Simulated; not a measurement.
Two isomers of CH7BO2Si: A = `BOC(O)[SiH3]`, B = `CB(O)[SiH2]O`.

Isolated molecules relaxed with PBE0-D4/def2-TZVP; ΔE leaves out vibrations. CBS: MP2 limit from def2 TZ/QZ plus the TZ coupled-cluster correction, frozen cores. Functionals use def2-TZVPP. B3LYP here is the variant with VWN-RPA as its local correlation; programs differ in this. One conformer a species, not always the lowest.

Q: Which is lower in electronic energy at CCSD(T)/CBS, and by how much? (An estimate is asked.)

A: The calculation gave: B, by 254.8 kJ/mol.

Q: Give E(B) − E(A) in kJ/mol with B3LYP, MP2/def2-TZVPP, HF/def2-TZVPP, CCSD/def2-TZVPP, LDA (SPW92), B2PLYP, CCSD(T)/def2-SVP. (An estimate is asked.)

A: Computed: B3LYP -245.7, MP2/def2-TZVPP -257.9, HF/def2-TZVPP -237.9, CCSD/def2-TZVPP -249.7, LDA (SPW92) -250.2, B2PLYP -249.4, CCSD(T)/def2-SVP -223.0. None reverses the order clearly.

Q: Does the order hold for the free energy at 298.15 K (harmonic terms from PBE0-D4)? (Estimate.)

A: The calculation gave: Yes: G(B) − G(A) = -246.0 kJ/mol, for one conformer each.

Largest T1 diagnostic: 0.014.

From PBE to PBE0 (25 % exact exchange), in def2-TZVPP and without D4, E(B) − E(A) moves by −4.7 kJ/mol. Leaving LDA and LC-ωPBE aside and taking each functional with its dispersion term where it has one, the values, not all of them listed here, spread over 26.6 kJ/mol, from B97M-V to BLYP-D4.

Wall-clock times of runs on species here (12 atoms): BLYP-D4/def2-TZVPP single point (2 runs), 2.3 s each; PBE0-D4/def2-TZVPP single point (2 runs), 2.9 to 3 s each; PBE0-D4/def2-TZVP relaxation (2 runs), 28 to 32 s each; CCSD(T)/def2-TZVPP single point (2 runs), 3 to 3.4 min each. They ran on 4 threads of Arm Neoverse V1. The hosts were shared, and the program was a development build.
